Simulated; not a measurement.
Md4+, 97 electrons, occupied as [Rn] 5f11 (the NIST ground configuration). Calculated with a radial shooting solver on a logarithmic mesh with Libxc functionals: scalar-relativistic Kohn-Sham, exchange-only LDA, spin-polarised, spherical densities, point nucleus; open shells are filled with parallel spins first (spin-orbit coupling, left out, can overturn this in heavy ions).

Normalised radial functions P(r) = r R(r), r in bohr:

r           6p up  5f down
0.001032   0.0036   0.0000
0.001376   0.0056   0.0000
0.00185    0.0089   0.0000
0.002467   0.0138   0.0000
0.003291   0.0214   0.0000
0.004424   0.0330   0.0000
0.005901   0.0496   0.0000
0.007871   0.0729   0.0001
0.01058    0.1043   0.0003
0.01411    0.1402   0.0009
0.01882    0.1742   0.0024
0.02531    0.1910   0.0065
0.03376    0.1653   0.0164
0.04502    0.0750   0.0392
0.06053   -0.0810   0.0888
0.08073   -0.2274   0.1788
0.1077    -0.2415   0.3180
0.1448    -0.0277   0.4849
0.1931     0.2752   0.5804
0.2596     0.3281   0.4698
0.3462    -0.0468   0.0823
0.4618    -0.4781  -0.4785
0.6209    -0.3758  -0.9514
0.8281     0.2717  -1.0813
1.104      0.8632  -0.9027
1.485      0.9480  -0.5849
1.981      0.6242  -0.3042
2.642      0.2584  -0.1197
3.552      0.0593  -0.0308
4.737      0.0071  -0.0048

6p up: eigenvalue -67.852 eV, 4 radial nodes at r = 0.0524, 0.149, 0.337, 0.744 bohr, <r> = 1.48 bohr, 90 % of the charge inside 2.12 bohr. 5f down: eigenvalue -50.100 eV, 1 radial node at r = 0.362 bohr, <r> = 1.00 bohr, 90 % of the charge inside 1.58 bohr.

Cost: the calculation behind this took 0.35 s of wall time on one thread (processor not recorded).
